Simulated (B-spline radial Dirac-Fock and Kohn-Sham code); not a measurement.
Z = 100 (fermium), transition energy 2000 keV. The computed values come from a B-spline atomic structure program: a Dirac-Hartree-Slater potential of the neutral atom with a Latter tail (no hole, which puts coefficients of high multipoles low close above an edge), finite nucleus with surface currents. Subshells that would emit electrons below 1 keV are left out, and so is internal pair formation.

**Question.** A pure transition shows α(K) = 0.0127, L1/L2 = 1.90 and L1/L3 = 40.7. What is its multipolarity?
A. M1
B. M2
C. M4
D. E3
E. M3
F. E1
G. E4
H. E2

**Answer.** G. For comparison, α(K), L1/L2, L1/L3 are E1 0.00133, 9.73, 30.0; E2 0.00375, 4.16, 43.4; E3 0.00759, 2.56, 45.9; M1 0.00900, 6.87, 243; M2 0.0213, 6.08, 186; M3 0.0323, 4.93, 74.6; M4 0.0456, 4.09, 33.1.
